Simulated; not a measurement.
## Nudged elastic band run: CH4O2Zn

The input (input.yaml):

```yaml
crystal:
  periodic: [false, false, false]
  atoms:
    - { symbol: Zn, position_ang: [0.577216, -0.78872, 0.832853] }
    - { symbol: O, position_ang: [-0.037604, -0.483387, -0.790159] }
    - { symbol: C, position_ang: [-0.753607, 0.653107, -1.177858] }
    - { symbol: H, position_ang: [-1.685732, 0.814648, -0.595379] }
    - { symbol: O, position_ang: [1.115155, -1.312399, 2.425308] }
    - { symbol: H, position_ang: [-1.05774, 0.543347, -2.235979] }
    - { symbol: H, position_ang: [-0.16394, 1.592516, -1.113438] }
    - { symbol: H, position_ang: [2.006252, -1.019012, 2.65465] }
basis:
  gaussian: { orbitals: def2-SVP }
hamiltonian:
  xc: r2scan
neb:
  order_check: false
  images: 9
  f_tol: 0.05
  max_iterations: 60
  final_atoms:
    - { symbol: Zn, position_ang: [-0.51771818, -0.77295702, 1.12015633] }
    - { symbol: O, position_ang: [0.63336086, 0.43237997, -0.51269107] }
    - { symbol: C, position_ang: [-0.03736199, 0.87640884, -1.41749525] }
    - { symbol: H, position_ang: [-1.90894554, -0.60057013, 0.51135999] }
    - { symbol: O, position_ang: [0.85180382, -1.22835513, 2.16649186] }
    - { symbol: H, position_ang: [-1.14177266, 0.71552199, -1.45931903] }
    - { symbol: H, position_ang: [0.42960243, 1.46368775, -2.24241936] }
    - { symbol: H, position_ang: [1.69103127, -0.88601627, 1.83391452] }
  initial_path:
    images:
      - { positions_ang: [[0.577216, -0.78872, 0.832853], [-0.037604, -0.483387, -0.790159], [-0.753607, 0.653107, -1.177858], [-1.685732, 0.814648, -0.595379], [1.115155, -1.312399, 2.425308], [-1.05774, 0.543347, -2.235979], [-0.16394, 1.592516, -1.113438], [2.006252, -1.019012, 2.65465]] }
      - { positions_ang: [[0.67734867, -0.73030552, 0.76296168], [0.0311946, -0.46511783, -0.9446545], [-0.7248161, 0.63063669, -1.16846006], [-1.48572079, 0.74547757, -0.42614912], [1.01118798, -1.21675957, 2.36206964], [-1.16562898, 0.49936095, -2.09730988], [-0.19574132, 1.58902706, -1.15727419], [1.85217594, -1.05221937, 2.66881442]] }
      - { positions_ang: [[0.77748135, -0.67189104, 0.69307036], [0.09999321, -0.44684865, -1.09914999], [-0.69602521, 0.60816638, -1.15906212], [-1.28570958, 0.67630715, -0.25691924], [0.90722096, -1.12112013, 2.29883128], [-1.27351796, 0.4553749, -1.95864075], [-0.22754264, 1.58553813, -1.20111038], [1.69809987, -1.08542674, 2.68297884]] }
      - { positions_ang: [[0.87761402, -0.61347657, 0.62317904], [0.16879181, -0.42857948, -1.25364549], [-0.66723431, 0.58569607, -1.14966417], [-1.08569837, 0.60713672, -0.08768935], [0.80325394, -1.0254807, 2.23559291], [-1.38140694, 0.41138886, -1.81997163], [-0.25934395, 1.58204919, -1.24494657], [1.54402381, -1.1186341, 2.69714326]] }
      - { positions_ang: [[0.9777467, -0.55506209, 0.55328772], [0.23759042, -0.4103103, -1.40814098], [-0.63844342, 0.56322577, -1.14026623], [-0.88568716, 0.53796629, 0.08154053], [0.69928692, -0.92984126, 2.17235455], [-1.48929593, 0.36740281, -1.68130251], [-0.29114527, 1.57856026, -1.28878276], [1.38994775, -1.15184147, 2.71130768]] }
      - { positions_ang: [[1.07787937, -0.49664761, 0.4833964], [0.30638902, -0.39204113, -1.56263648], [-0.60965252, 0.54075546, -1.13086829], [-0.68567595, 0.46879587, 0.25077041], [0.5953199, -0.83420183, 2.10911619], [-1.59718491, 0.32341676, -1.54263338], [-0.32294659, 1.57507132, -1.33261895], [1.23587168, -1.18504884, 2.7254721]] }
      - { positions_ang: [[0.75875986, -0.55190949, 0.61074839], [0.37178339, -0.22715691, -1.3526474], [-0.49519441, 0.60788613, -1.18819368], [-0.93032987, 0.25492267, 0.30288833], [0.64661668, -0.91303249, 2.12059132], [-1.50610246, 0.40183781, -1.52597051], [-0.17243679, 1.55279461, -1.51457903], [1.3269036, -1.12524233, 2.54716058]] }
      - { positions_ang: [[0.43964035, -0.60717137, 0.73810037], [0.43717776, -0.06227269, -1.14265832], [-0.38073631, 0.67501681, -1.24551907], [-1.17498379, 0.04104947, 0.35500624], [0.69791347, -0.99186315, 2.13206646], [-1.41502001, 0.48025885, -1.50930764], [-0.02192698, 1.53051789, -1.69653911], [1.41793552, -1.06543581, 2.36884907]] }
      - { positions_ang: [[0.12052084, -0.66243325, 0.86545236], [0.50257212, 0.10261153, -0.93266923], [-0.2662782, 0.74214749, -1.30284447], [-1.4196377, -0.17282373, 0.40712416], [0.74921025, -1.07069381, 2.14354159], [-1.32393756, 0.5586799, -1.49264477], [0.12858282, 1.50824118, -1.8784992], [1.50896743, -1.0056293, 2.19053755]] }
      - { positions_ang: [[-0.19859867, -0.71769514, 0.99280434], [0.56796649, 0.26749575, -0.72268015], [-0.1518201, 0.80927817, -1.36016986], [-1.66429162, -0.38669693, 0.45924208], [0.80050704, -1.14952447, 2.15501673], [-1.23285511, 0.63710094, -1.4759819], [0.27909262, 1.48596446, -2.06045928], [1.59999935, -0.94582279, 2.01222604]] }
      - { positions_ang: [[-0.51771818, -0.77295702, 1.12015633], [0.63336086, 0.43237997, -0.51269107], [-0.03736199, 0.87640884, -1.41749525], [-1.90894554, -0.60057013, 0.51135999], [0.85180382, -1.22835513, 2.16649186], [-1.14177266, 0.71552199, -1.45931903], [0.42960243, 1.46368775, -2.24241936], [1.69103127, -0.88601627, 1.83391452]] }
```

Command:

```bash
$ dft run input.yaml --threads 2 --pin off --max-ram 3072MiB --backend cpu --events-out ev --progress --plain --runs-dir out
```

Output, in part (warnings, iteration lines, the closing report on the highest movable image, with atoms numbered from 0):

```
NEB end point (image 0): max|allowed force component| = 1.148e-2 eV/Å (the criterion of neb.relax_end_points is 1.000e-2)
NEB end point (image 10): max|allowed force component| = 2.989e-2 eV/Å (the criterion of neb.relax_end_points is 1.000e-2)
NEB iter   1: max|band force component| = 2.195e1 eV/Å  barrier→ = 8.2250 eV  barrier← = 7.2999 eV  Δτ_max = 0.2000 Å  (306 SCF iters)
NEB iter   2: max|band force component| = 6.406e0 eV/Å  barrier→ = 3.0682 eV  barrier← = 2.1431 eV  Δτ_max = 0.2000 Å  (315 SCF iters)
NEB iter   3: max|band force component| = 3.226e0 eV/Å  barrier→ = 2.1642 eV  barrier← = 1.2391 eV  Δτ_max = 0.2000 Å  (307 SCF iters)
NEB iter   4: max|band force component| = 3.083e0 eV/Å  barrier→ = 1.8414 eV  barrier← = 0.9162 eV  Δτ_max = 0.1037 Å  (298 SCF iters)
NEB iter   5: max|band force component| = 1.458e0 eV/Å  barrier→ = 1.7747 eV  barrier← = 0.8496 eV  Δτ_max = 0.1013 Å  (267 SCF iters)
NEB iter   6: max|band force component| = 2.694e0 eV/Å  barrier→ = 1.7346 eV  barrier← = 0.8095 eV  Δτ_max = 0.0511 Å  (275 SCF iters)
NEB iter   7: max|band force component| = 8.444e-1 eV/Å  barrier→ = 1.6763 eV  barrier← = 0.7511 eV  Δτ_max = 0.1025 Å  (269 SCF iters)
NEB iter   8: max|band force component| = 6.471e-1 eV/Å  barrier→ = 1.6073 eV  barrier← = 0.6822 eV  Δτ_max = 0.1017 Å  (278 SCF iters)
NEB iter   9: max|band force component| = 1.415e0 eV/Å  barrier→ = 1.5449 eV  barrier← = 0.6198 eV  Δτ_max = 0.0504 Å  (270 SCF iters)
NEB iter  10: max|band force component| = 1.248e0 eV/Å  barrier→ = 1.5122 eV  barrier← = 0.5870 eV  Δτ_max = 0.0250 Å  (270 SCF iters)
NEB iter  11: max|band force component| = 5.362e-1 eV/Å  barrier→ = 1.4905 eV  barrier← = 0.5654 eV  Δτ_max = 0.0501 Å  (273 SCF iters)
NEB iter  12: max|band force component| = 1.080e0 eV/Å  barrier→ = 1.4521 eV  barrier← = 0.5270 eV  Δτ_max = 0.0250 Å  (269 SCF iters)
NEB iter  13: max|band force component| = 4.887e-1 eV/Å  barrier→ = 1.4295 eV  barrier← = 0.5044 eV  CI = image 6  Δτ_max = 0.0499 Å  (273 SCF iters)
NEB iter  14: max|band force component| = 2.462e0 eV/Å  barrier→ = 1.4662 eV  barrier← = 0.5410 eV  CI = image 6  Δτ_max = 0.0250 Å  (271 SCF iters)
NEB iter  15: max|band force component| = 1.207e0 eV/Å  barrier→ = 1.4885 eV  barrier← = 0.5634 eV  CI = image 6  Δτ_max = 0.0502 Å  (265 SCF iters)
NEB iter  16: max|band force component| = 4.491e-1 eV/Å  barrier→ = 1.5355 eV  barrier← = 0.6104 eV  CI = image 6  Δτ_max = 0.1001 Å  (271 SCF iters)
NEB iter  17: max|band force component| = 3.471e0 eV/Å  barrier→ = 1.5855 eV  barrier← = 0.6604 eV  CI = image 6  Δτ_max = 0.0504 Å  (284 SCF iters)
NEB iter  18: max|band force component| = 1.353e0 eV/Å  barrier→ = 1.5762 eV  barrier← = 0.6511 eV  CI = image 6  Δτ_max = 0.0971 Å  (267 SCF iters)
NEB iter  19: max|band force component| = 1.992e0 eV/Å  barrier→ = 1.5729 eV  barrier← = 0.6478 eV  CI = image 6  Δτ_max = 0.0486 Å  (272 SCF iters)
NEB iter  20: max|band force component| = 2.004e0 eV/Å  barrier→ = 1.5720 eV  barrier← = 0.6469 eV  CI = image 6  Δτ_max = 0.0251 Å  (258 SCF iters)
NEB iter  21: max|band force component| = 2.568e-1 eV/Å  barrier→ = 1.5719 eV  barrier← = 0.6468 eV  CI = image 6  Δτ_max = 0.0494 Å  (256 SCF iters)
NEB iter  22: max|band force component| = 2.204e-1 eV/Å  barrier→ = 1.5719 eV  barrier← = 0.6468 eV  CI = image 6  Δτ_max = 0.0495 Å  (244 SCF iters)
NEB iter  23: max|band force component| = 1.142e0 eV/Å  barrier→ = 1.5719 eV  barrier← = 0.6468 eV  CI = image 6  Δτ_max = 0.0248 Å  (255 SCF iters)
NEB iter  24: max|band force component| = 4.356e-1 eV/Å  barrier→ = 1.5719 eV  barrier← = 0.6468 eV  CI = image 6  Δτ_max = 0.0493 Å  (226 SCF iters)
NEB iter  25: max|band force component| = 9.483e-1 eV/Å  barrier→ = 1.5719 eV  barrier← = 0.6468 eV  CI = image 6  Δτ_max = 0.0245 Å  (262 SCF iters)
NEB iter  26: max|band force component| = 4.515e-1 eV/Å  barrier→ = 1.5719 eV  barrier← = 0.6468 eV  CI = image 6  Δτ_max = 0.0495 Å  (258 SCF iters)
NEB iter  27: max|band force component| = 3.822e-1 eV/Å  barrier→ = 1.5719 eV  barrier← = 0.6468 eV  CI = image 6  Δτ_max = 0.0494 Å  (255 SCF iters)
NEB iter  28: max|band force component| = 3.497e-1 eV/Å  barrier→ = 1.5719 eV  barrier← = 0.6468 eV  CI = image 6  Δτ_max = 0.0493 Å  (242 SCF iters)
NEB iter  29: max|band force component| = 7.999e-2 eV/Å  barrier→ = 1.5719 eV  barrier← = 0.6468 eV  CI = image 6  Δτ_max = 0.0140 Å  (232 SCF iters)
NEB iter  30: max|band force component| = 2.621e-2 eV/Å  barrier→ = 1.5719 eV  barrier← = 0.6468 eV  CI = image 6  Δτ_max = 0.0000 Å  (465 SCF iters)
Total energy: -53600.62826759 eV, -1969.7867570232 hartree
Atom 0 at     0.036362    -0.188040     0.863559 Å, force     0.000017    -0.000013     0.000029 eV/Å
Atom 1 at     0.686565    -0.234961    -1.067919 Å, force    -0.000120     0.000050    -0.000055 eV/Å
Atom 2 at    -0.365565     0.468787    -1.231681 Å, force     0.000162    -0.000060     0.000052 eV/Å
Atom 3 at    -1.167493     0.706596     0.208304 Å, force    -0.000002    -0.000042    -0.000079 eV/Å
Atom 4 at     0.791027    -0.942228     2.286865 Å, force    -0.000100     0.000044     0.000277 eV/Å
Atom 5 at    -1.281741     0.026981    -1.686691 Å, force    -0.000036     0.000028    -0.000015 eV/Å
Atom 6 at    -0.295994     1.569213    -1.392382 Å, force    -0.000007     0.000018    -0.000011 eV/Å
Atom 7 at     1.596838    -1.406248     2.019942 Å, force     0.000087    -0.000026    -0.000199 eV/Å
Dipole moment:    -0.233740     0.219242    -0.365558 e Å
```

The run converged. A vibrational analysis at the climbing image gives one clearly imaginary mode, 463i cm⁻¹: a first-order saddle point. The orbitals stay closed-shell, which can raise the energy where a bond breaks towards radicals; this wasn't checked here.

Final band (atoms are numbered from 1 in the order of the input):

```csv
image,path coordinate (Å),energy (kJ/mol),C3–H4 (Å),Zn1–H4 (Å)
0,0.00,0.0,1.11,3.12
1,0.48,1.2,1.11,3.01
2,0.96,3.5,1.11,2.91
3,1.44,6.7,1.11,2.72
4,1.92,31.3,1.12,2.34
5,2.40,95.1,1.22,1.94
6,2.87,151.7,1.67,1.64
7,3.65,120.9,2.43,1.53
8,4.43,108.5,2.88,1.52
9,5.21,94.9,3.05,1.53
10,5.99,89.3,3.07,1.53
```

The run took 6.2 min on 2 threads of Intel(R) Xeon(R) 6975P-C (Granite Rapids) (shared host), peak memory 0.18 GiB.
